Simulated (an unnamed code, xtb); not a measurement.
One start relaxed at several levels (xtb for GFN2-xTB, else the unnamed code in def2-TZVP; the unnamed code runs restricted): [Al(Me)2]+ (intended: SMILES [CH3][Al+][CH3]), all coordinates scaled by 0.88.

```xyz
9

Al    -0.0147     0.0085     0.0068
C     -0.5800     0.3005    -1.5973
H      0.1293     0.6619    -2.1522
H     -1.3179     0.9307    -1.6150
H     -0.8864    -0.5202    -2.0138
C      0.5750    -0.2977     1.6002
H      1.3206    -0.9177     1.5770
H     -0.1104    -0.6836     2.1689
H      0.8844     0.5178     2.0253
```
Charge +1, spin multiplicity 1.

The start has about D3d symmetry, which a relaxation tends to keep; saddle points are then followed down their imaginary modes, and whether a run stops on one can hang on numerical noise. Bonds are judged by distance (1.2 times the sum of covalent radii, 1.32 for bridging hydrogen, 1.5 where pieces are held stiffly; atoms across a flat four-ring of two O, N, S or halogen bridges, and doubly bridged s-block atoms, are not joined).

```
level                                                    first stationary point  lowering from it (kcal/mol)  final structure  point group  Al–C bonds (Å)  C–H bonds (Å)  lowest mode (cm⁻¹)  rough cost (core-s, shared machine)
--------  ---------------------------------------------------------------------  ---------------------------  ---------------  -----------  --------------  -------------  ------------------  -----------------------------------
GFN2-xTB                                           first-order saddle, 61i cm⁻¹                          0.1       same bonds          D3h           1.961          1.102                  64                                    -
PBE       very flat minimum (lowest mode 3i cm⁻¹; its symmetry is not resolved)                          0.0       same bonds           D3           1.918          1.101                  3i                                  100
PBE0       very flat minimum (lowest mode 6 cm⁻¹; its symmetry is not resolved)                          0.0       same bonds           D3               ?              ?                   6                                  100
```

Question: Estimate the withheld PBE0 entries.

Answer: 
- PBE0, Al–C bonds (Å): 1.905
- PBE0, C–H bonds (Å): 1.094
